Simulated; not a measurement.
Results of a calculation; reference values are marked as such.
Species: C V. Configuration: 2s2 (not the ground configuration). Level of theory: scalar-relativistic Kohn-Sham, LDA (Slater exchange, Perdew-Zunger correlation), spin-polarised, spherical densities, finite nucleus; Fermi nuclear charge, rms radius 2.4702 fm (a radial shooting solver on a logarithmic mesh with Libxc functionals).

Normalised radial functions P(r) = r R(r), r in bohr:

```
   r/bohr * 2s (the largest magnitude, 1.04, reaches the edge; | marks zero)
  0.01116                             |  *
  0.01229                             |  *
  0.01353                             |  *
  0.01489                             |  *
  0.01639                             |   *
  0.01804                             |   *
  0.01986                             |    *
  0.02186                             |    *
  0.02406                             |    *
  0.02649                             |     *
  0.02916                             |     *
  0.03209                             |      *
  0.03533                             |      *
  0.03889                             |       *
   0.0428                             |       *
  0.04712                             |        *
  0.05186                             |         *
  0.05709                             |         *
  0.06284                             |          *
  0.06917                             |          *
  0.07614                             |           *
  0.08382                             |           *
  0.09226                             |            *
   0.1016                             |            *
   0.1118                             |             *
   0.1231                             |             *
   0.1355                             |             *
   0.1491                             |            *
   0.1641                             |            *
   0.1792                             |           *
   0.1973                             |          *
   0.2172                             |         *
    0.239                             |       *
   0.2631                             |     *
   0.2896                             |   *
   0.3188                             |*
   0.3509                           * |
   0.3863                        *    |
   0.4252                     *       |
   0.4681                 *           |
   0.5152              *              |
   0.5672          *                  |
   0.6243        *                    |
   0.6872     *                       |
   0.7564   *                         |
   0.8327  *                          |
   0.9166  *                          |
    1.009   *                         |
    1.111    *                        |
    1.222      *                      |
    1.346         *                   |
    1.481            *                |
     1.63               *             |
    1.795                  *          |
    1.976                     *       |
    2.175                       *     |
    2.394                         *   |
    2.635                           * |
      2.9                            *|
    3.193                            *|
    3.514                             *
```

2s: eigenvalue -91.140 eV, 1 radial node at r = 0.333 bohr, <r> = 1.04 bohr, 90 % of the charge inside 1.60 bohr.

The calculation behind this took 0.02 s of wall time on one thread (processor not recorded).
